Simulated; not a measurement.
Consider the substitution at a C–Si bond: `C[Si](C)(F)F` + `[OH][Ga]([F])[SH]` → `C[O][Ga]([F])[SH]` + `C[SiH](F)F`.

Calculated with an electronic-structure code (gas phase, PBE0-D4/def2-TZVP geometries, no zero-point term in ΔE). CCSD(T)/CBS is the MP2 limit (def2-TZVPP, def2-QZVPP) plus CCSD(T) − MP2 in def2-TZVPP, frozen cores. For Ga outer-core shells are correlated without core-valence functions, which leaves a few kJ/mol of doubt a bond. Scalar relativity is left out up to krypton. One conformer a species, not always the lowest.

```
            species  CCSD(T)/CBS(def2) energy (Eh)
     `C[Si](C)(F)F`                     -568.55831
`[OH][Ga]([F])[SH]`                    -2497.99973
`C[O][Ga]([F])[SH]`                    -2537.23701
       `C[SiH](F)F`                     -529.27654
```

**Question.** Work out ΔE.

**Answer.** ΔE = (-2537.23701) + (-529.27654) − (-568.55831) − (-2497.99973) = 0.04449 Eh = +27.9 kcal/mol.

Largest T1 diagnostic among the species: 0.014.

In def2-TZVPP, CCSD(T) changes the Hartree–Fock value by +2.9 kcal/mol (the triples alone add +0.1 kcal/mol) and MP2 changes it by +4.3 kcal/mol.

Wall times of runs on species here: PBE0-D4/def2-TZVP vibrational analysis (3 runs), 81 s to 2.1 min each. They ran on 2 to 4 threads of AMD EPYC 7R13 or Arm Neoverse V2, plus one NVIDIA H100 GPU for one of the runs. Shared hosts and GPUs; development build.
